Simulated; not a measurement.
`OB[SiH2][AlH2]` + `CSC(C)S` → `CB[SiH2][AlH2]` + `CSC(O)S`  (formal exchange of groups at a B–O bond)

Program: an electronic-structure code. Geometries: PBE0-D4/def2-TZVP. ΔE: electronic, gas phase. CBS: MP2 limit from def2 TZ/QZ plus the TZ coupled-cluster correction, frozen cores. Functionals use def2-TZVPP. B3LYP here is the variant with VWN-RPA as its local correlation; programs differ in this. Each species was taken in one conformer, which may not be the lowest.

```
             level  ΔE (kJ/mol)
         r2SCAN-D4        161.2
          B3LYP-D4        166.0
              PBE0        163.4
   CCSD/def2-TZVPP        174.8
CCSD(T)/def2-TZVPP        174.2
     HF/def2-QZVPP        174.6
    MP2/def2-QZVPP        180.6
      HF/CBS(def2)        174.6
```

What does CCSD(T)/CBS give? (An estimate is asked.)

The program gave: +173.2 kJ/mol. The listed levels differ from it by -12.0, -7.2, -9.8, 1.6, 1.0, 1.4, 7.4, 1.4 kJ/mol.

Largest T1 diagnostic among the species: 0.015.

From PBE to PBE0 (25 % exact exchange), in def2-TZVPP and without D4, ΔE moves by +5.0 kJ/mol.

CCSD(T)/CBS has its own doubt, a few kJ/mol and more with outer-core shells, so smaller differences from it don't rank the levels.

Wall-clock times of runs on species here (10 to 13 atoms): PBE0-D4/def2-TZVPP single point (4 runs), 1.4 to 7 s each; CCSD(T)/def2-TZVPP single point (4 runs), 28 s to 11 min each. They ran on 2 to 4 threads of various AMD EPYC, Arm Neoverse and Intel Xeon processors. The hosts were shared with other jobs. The program was a development build.
